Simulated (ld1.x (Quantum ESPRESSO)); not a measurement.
**What the settings do to the TM potential of thorium (Th)**

Base potential:

- Element: thorium (Th)
- Generator: ld1.x (Quantum ESPRESSO) 7.5
- Type: norm-conserving Troullier–Martins (Kleinman–Bylander form)
- Functional: PBEsol
- Relativity: scalar-relativistic
- Frozen core: [Rn]
- Valence charge: 4
- Reference configuration: 5f0 6d2 7s2 7p0
- Partial waves: 7s (bound): rc 3.55 bohr; 7p (bound, empty): rc 4.20 bohr; 6d (bound): rc 4.00 bohr; 5f (bound, empty): rc 1.15 bohr
- Local potential: the f channel
- Core correction: a·sin(br)/r model core inside 0.75 bohr

All-electron outer shells of the reference configuration (PBEsol, scalar-relativistic, ld1.x):

```tsv
shell	level (eV)	outermost node (bohr)	outermost maximum (bohr)
6s	-45.96	0.81	1.40
6p	-23.35	0.93	1.67
7s	-4.45	1.82	3.53
5f	-3.84	0.46	1.15
6d	-3.10	1.13	2.43
7p	-1.23	2.27	4.83
```

Cutoffs, loose and tight: the cutoffs (Ry, on a coarse ladder) from which the occupation-weighted sum of valence levels, in a spherical-Bessel basis at the reference potential, stays within 10 and 1 mRy of its value at 400 Ry. They do not see the model core or the augmentation charge, which bear on the density cutoff. Test errors are all-electron minus pseudo excitation energies from the reference, over the configurations 5f0 6d2 7s1 7p0; 5f0 6d2 7s0 7p0; 5f0 6d1 7s0 7p0; 5f1 6d1 7s2 7p0; 5f0 6d2 7s1 7p1; 5f0 6d2 7s0 7p2; 5f0 6d2.5 7s1.5 7p0. A dash means not determined; rows that change the core or the reference have their own tests. The largest error is taken over the tests solved by every variant that gives reliable tests at all: 5f0 6d2 7s0 7p0; 5f0 6d2 7s0 7p2; 5f0 6d2 7s1 7p0; 5f0 6d2 7s1 7p1; 5f0 6d2.5 7s1.5 7p0.

For the base: The cutoffs count occupied waves only; the empty 5f level needs 100 Ry at the loose tolerance.

A true bound ghost makes a file unfit for plane-wave use even where its test errors are small: the radial tests pick states by their node count and pass the ghost by. Where a test does run into it, the solver fails or the error is huge.

```csv
change,outcome,"cutoff, loose","cutoff, tight",bound ghosts,largest test error (meV)
base,generated,8 Ry,10 Ry,"s, p, d",-60
wave 7s (bound): rc 3.55 bohr becomes 7s (bound): rc 2.34 bohr,generated,40 Ry,50 Ry,"p, s, d",-179
wave 7s (bound): rc 3.55 bohr becomes 7s (bound): rc 2.92 bohr,generated,8 Ry,18 Ry,"s, p, d",-58
wave 7s (bound): rc 3.55 bohr becomes 7s (bound): rc 3.22 bohr,generated,8 Ry,10 Ry,"s, p, d",-60
wave 7s (bound): rc 3.55 bohr becomes 7s (bound): rc 3.74 bohr,generated,8 Ry,10 Ry,"s, p, d",-60
wave 7s (bound): rc 3.55 bohr becomes 7s (bound): rc 4.24 bohr,generated,8 Ry,10 Ry,"s, p, d",-72
wave 7s (bound): rc 3.55 bohr becomes 7s (bound): rc 4.66 bohr,generated,8 Ry,10 Ry,"s, p, d",-104
wave 7s (bound): rc 3.55 bohr becomes 7s (bound): rc 5.40 bohr,generated,8 Ry,10 Ry,"s, p, d",-194
```

Reading the sweep of the s radius (base included, trends over the rows without a ghost): Bound ghosts are found at 2.34, 2.92, 3.22, 3.55, 3.74, 4.24, 4.66, 5.4 bohr. Every judged row has one, so this setting neither creates nor removes them.

Timing: 8 timed runs behind this took 2.5 to 3 s of wall time each (median 2.5 s), on one thread (processor not recorded).
